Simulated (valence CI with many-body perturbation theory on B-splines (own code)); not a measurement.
The numbers below are computed, except where a source is named.
# Hyperfine factors and g values of Lr⁷²⁺

Method: relativistic CI+MBPT: three valence electrons over a frozen Dirac-Fock core [Ar] 3d10, radial functions for each j: 11 s, 11 p, 9 d, 7 f, 5 g, 2 h, 1 i, with the one-electron correlation potential Σ1 (screened to all orders), the two-electron term Σ2, the three-electron term Σ3, Breit, model QED; selected single and double excitations, second order for the rest (own B-spline code, finite nucleus).

No measured spectrum was set against this ion. As an estimate, large intervals hold to a few tenths of a per cent, small ones and those within an open d or f shell to about a per cent.

A/g_I is the dipole constant over the nuclear g factor μ/I (μ in nuclear magnetons, uniformly magnetised nucleus), B/Q the quadrupole constant per barn. Both hold the static response of the core; the bare values leave it out. Large factors of s and p1/2 electrons are usually good to 5 to 10 %; those of open d and f shells near neutrality can be off by tens of per cent, and small factors of p3/2, d and f electrons come from cancelling terms and can be off by a factor of two or in sign, in half-filled shells by more. B is blank for J = 1/2, where it vanishes, and for nearly pure S terms. Energies count from the lowest level.

Levels are named by their leading jj configuration (3d3/2^4 stands for four electrons in 3d with j = 3/2), which in mixed levels can hold well under half, so a name can repeat and another be missing. Letters in brackets count levels of one name in rising energy.

```csv
Level,E (Ry),g,A/g_I (MHz),A/g_I bare,B/Q (MHz/b),B/Q bare
(4s^2 4p1/2) J=1/2,0.00,0.648,4460000,4350000,,
(4s 4p1/2^2) J=1/2,13.44,2.041,1.15e+07,1.12e+07,,
(4s^2 4p3/2) J=3/2,43.49,1.322,224000,215000,507000,496000
(4s 4p1/2 4p3/2) J=3/2 [a],55.21,1.618,2230000,2170000,415000,406000
(4s 4p1/2 4p3/2) J=5/2,56.26,1.327,3310000,3230000,450000,440000
(4s 4p1/2 4p3/2) J=3/2 [b],57.59,1.012,319000,309000,239000,234000
(4s 4p1/2 4p3/2) J=1/2,57.80,1.298,-4910000,-4790000,,
(4s^2 4d3/2) J=3/2,63.47,0.799,83100,84500,97400,96500
(4p1/2^2 4p3/2) J=3/2,70.95,1.308,268000,259000,477000,466000
(4s^2 4d5/2) J=5/2,71.65,1.191,64000,64200,92500,90900
(4s 4p1/2 4d3/2) J=3/2 [a],74.17,0.513,-903000,-878000,93000,91900
(4s 4p1/2 4d3/2) J=5/2,75.19,1.011,3240000,3160000,66000,65900
(4s 4p1/2 4d3/2) J=1/2,76.72,0.421,-5120000,-4990000,,
(4s 4p1/2 4d3/2) J=3/2 [b],77.04,1.239,3100000,3020000,63200,62300
(4s 4p1/2 4d5/2) J=5/2 [a],83.50,1.355,1020000,993000,89000,87400
(4s 4p1/2 4d5/2) J=7/2,84.34,1.230,2290000,2230000,46000,45400
(4s 4p1/2 4d5/2) J=5/2 [b],85.02,1.032,551,3550,92500,90800
(4s 4p1/2 4d5/2) J=3/2,85.19,1.117,-3040000,-2960000,47000,46300
(4p1/2^2 4d3/2) J=3/2,89.53,0.782,114000,112000,94600,93800
(4s^2 4f5/2) J=5/2,91.77,0.847,18300,21100,31100,28100
(4s^2 4f7/2) J=7/2,94.47,1.134,36100,37100,32600,27700
(4p1/2^2 4d5/2) J=5/2,98.71,1.189,21700,25500,76500,75200
(4s 4p3/2^2) J=5/2,99.24,1.442,2460000,2390000,60600,59200
(4s 4p3/2^2) J=1/2,101.23,1.957,1.15e+07,1.12e+07,,
(4s 4p3/2^2) J=3/2,101.55,1.186,-2040000,-1990000,-50600,-49600
(4s 4p1/2 4f5/2) J=5/2 [a],103.49,0.698,-661000,-642000,28600,25700
(4s 4p1/2 4f5/2) J=7/2,104.36,0.991,2260000,2200000,-7890,-9950
(4s 4p1/2 4f5/2) J=5/2 [b],104.92,1.062,1560000,1520000,52700,49800
(4s 4p1/2 4f5/2) J=3/2,104.98,0.652,-3130000,-3050000,3500,2160
(4s 4p1/2 4f7/2) J=7/2 [a],106.40,1.220,504000,494000,24500,19700
(4s 4p1/2 4f7/2) J=9/2,107.28,1.178,1780000,1740000,-20100,-23900
(4s 4p1/2 4f7/2) J=7/2 [b],107.56,1.052,64100,65200,59900,54900
(4s 4p1/2 4f7/2) J=5/2,107.75,1.065,-2160000,-2100000,3000,-217
(4p1/2 4p3/2^2) J=3/2,113.91,1.447,-577000,-566000,15300,14900
(4p1/2 4p3/2^2) J=5/2,114.03,1.180,1130000,1100000,12400,12100
(4p1/2 4p3/2^2) J=1/2,115.01,0.655,4500000,4390000,,
(4p1/2^2 4f5/2) J=5/2,118.64,0.966,543000,530000,75100,71800
(4s 4p3/2 4d3/2) J=3/2 [a],118.67,1.271,1180000,1150000,57.4,-721
(4s 4p3/2 4d3/2) J=1/2 [a],118.70,2.206,5340000,5200000,,
(4s 4p3/2 4d3/2) J=5/2 [a],118.80,1.101,1040000,1010000,147000,143000
```

Time and hardware: the run behind this took 1.9 min (wall time) on one thread of Arm Neoverse V1. The host was shared with other jobs, which can slow a run.
